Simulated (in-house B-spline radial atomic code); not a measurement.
Successive ionisation energies of seaborgium; each step leads to the configuration of the next row (after the last: [Ar] 3d10 4s2 4p1/2(2) 4p3/2(2)). Dirac energy differences include first-order Breit, QED and recoil terms. NIST's values go from ground level to ground level; the uncertainty of those that are theory runs from under 0.1 % in few-electron ions to several per cent in heavy many-electron ones. Computed with a B-spline radial code for spherical atoms: Dirac-Hartree-Fock, jj configuration that fills j = l - 1/2 first, finite nuclei.

For ions that NIST doesn't list, the configuration is carried over from the isoelectronic series.

A number in brackets counts the electrons of a j subshell.

| ion | configuration | ionisation energy (eV) | tabulated value (eV) | tabulated kind | computed minus tabulated (eV) | highest orbital | largest mean radius (bohr) |
| --- | --- | --- | --- | --- | --- | --- | --- |
| Sg53+ | [Kr] 4d10 4f5/2(6) 4f7/2(1) | 3043.2 | - | - | - | 4f7/2 | 0.27462 |
| Sg54+ | [Kr] 4d10 4f5/2(6) | 3174.3 | - | - | - | 4f5/2 | 0.27348 |
| Sg55+ | [Kr] 4d10 4f5/2(5) | 3265.8 | - | - | - | 4f5/2 | 0.27229 |
| Sg56+ | [Kr] 4d10 4f5/2(4) | 3358.3 | - | - | - | 4f5/2 | 0.27111 |
| Sg57+ | [Kr] 4d10 4f5/2(3) | ? | - | - | - | ? | ? |
| Sg58+ | [Kr] 4d10 4f5/2(2) | 3546.3 | - | - | - | 4f5/2 | 0.26875 |
| Sg59+ | [Kr] 4d10 4f5/2(1) | 3641.8 | - | - | - | 4f5/2 | 0.26758 |
| Sg60+ | [Kr] 4d10 | 4094.5 | 4095 | tabulated theory | -1 | 4d5/2 | 0.26641 |
| Sg61+ | [Kr] 4d3/2(4) 4d5/2(5) | 4181.6 | 4178 | tabulated theory | 4 | 4d5/2 | 0.26548 |
| Sg62+ | [Kr] 4d3/2(4) 4d5/2(4) | 4269.4 | 4267 | tabulated theory | 2 | 4d5/2 | 0.26456 |
| Sg63+ | [Kr] 4d3/2(4) 4d5/2(3) | 4357.7 | 4360 | tabulated theory | -2 | 4d5/2 | 0.26365 |
| Sg64+ | [Kr] 4d3/2(4) 4d5/2(2) | 4446.7 | 4450 | tabulated theory | -3 | 4d5/2 | 0.26274 |
| Sg65+ | [Kr] 4d3/2(4) 4d5/2(1) | ? | ? | tabulated theory | ? | ? | ? |
| Sg66+ | [Kr] 4d3/2(4) | 4751.5 | 4750 | tabulated theory | 2 | 4d3/2 | 0.26093 |
| Sg67+ | [Kr] 4d3/2(3) | 4844.7 | 4840 | tabulated theory | 5 | 4d3/2 | 0.25994 |
| Sg68+ | [Kr] 4d3/2(2) | ? | ? | tabulated theory | ? | ? | ? |
| Sg69+ | [Kr] 4d3/2(1) | 5033.0 | 5030 | tabulated theory | 3 | 4d3/2 | 0.25799 |
| Sg70+ | [Ar] 3d10 4s2 4p6 | 5406.0 | 5410 | tabulated theory | -4 | 4p3/2 | 0.25702 |
| Sg71+ | [Ar] 3d10 4s2 4p1/2(2) 4p3/2(3) | 5496.5 | 5490 | tabulated theory | 7 | 4p3/2 | 0.256 |

Problem. Fill in the row of Sg57+.

Solution. ionisation energy (eV): 3451.8; highest orbital: 4f5/2; largest mean radius (bohr): 0.26993.

Problem. Fill in the row of Sg65+.

Solution. ionisation energy (eV): 4536.3; tabulated value (eV): 4540; computed minus tabulated (eV): -4; highest orbital: 4d5/2; largest mean radius (bohr): 0.26183.

Problem. Fill in the row of Sg68+.

Solution. ionisation energy (eV): 4938.6; tabulated value (eV): 4940; computed minus tabulated (eV): -1; highest orbital: 4d3/2; largest mean radius (bohr): 0.25896.

Time and hardware: 20 timed runs behind this took 0.33 to 0.7 s of wall time each (median 0.56 s), on one thread (processor not recorded).
